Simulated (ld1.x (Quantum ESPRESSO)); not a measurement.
## LDA (PZ) TM semilocal dataset for V, scalar-relativistic all-electron reference.

| Property | Result |
| --- | --- |
| Element | vanadium |
| Generator | ld1.x (Quantum ESPRESSO) 7.5 |
| Type | norm-conserving Troullier–Martins (semilocal form) |
| Functional | LDA (PZ) |
| Relativity | scalar-relativistic |
| Frozen core | [Ne] |
| Valence charge | 13 |
| Reference configuration | 3s2 3p6 3d3 4s2 4p0 |
| Partial waves | 3p (bound): rc 1.70 bohr; 3d (bound): rc 2.10 bohr; 3s (bound): rc 1.60 bohr |
| Local potential | the s channel |
| Core correction | a·sin(br)/r model core inside 0.90 bohr |

Occupied shells without a wave of their own: 4s. They enter only through the test configuration that unscreens the potential, and ld1.x also counts them in the model core charge.

(1) Estimate the cutoffs (Ry, on a coarse ladder) from which the occupation-weighted sum of valence levels, in a spherical-Bessel basis at the reference potential, stays within 10 and 1 mRy of its value at 400 Ry.

(2) Which valence shell sets the plane-wave cutoff?

(3) Tests: 3s2 3p6 3d3 4s1 4p0; 3s2 3p6 3d3 4s0 4p0; 3s2 3p6 3d2 4s0 4p0; 3s2 3p6 3d3 4s1 4p1; 3s2 3p6 3d1 4s0 4p0; 3s2 3p5 3d3 4s2 4p0; 3s2 3p6 3d2 4s2 4p0. Which has the largest error in its energy relative to the reference configuration, and how large is it?

## Answers

(1) 55 Ry and 90 Ry.

(2) 3d: its level needs 60 Ry to come within 1 mRy, against 45 Ry for 3p.

(3) 3s2 3p6 3d1 4s0 4p0, with -6768 meV (all-electron minus pseudo) on +97.78 eV.

ld1.x takes every shell without a wave as core, so the model core holds the 4s electrons as well and exchange and correlation see them twice. This cancels in the reference configuration, but the file is broken for other ones, and its errors say nothing about a proper core correction.

Time and hardware: the run behind this took 1.4 s (wall time) on one thread (processor not recorded).
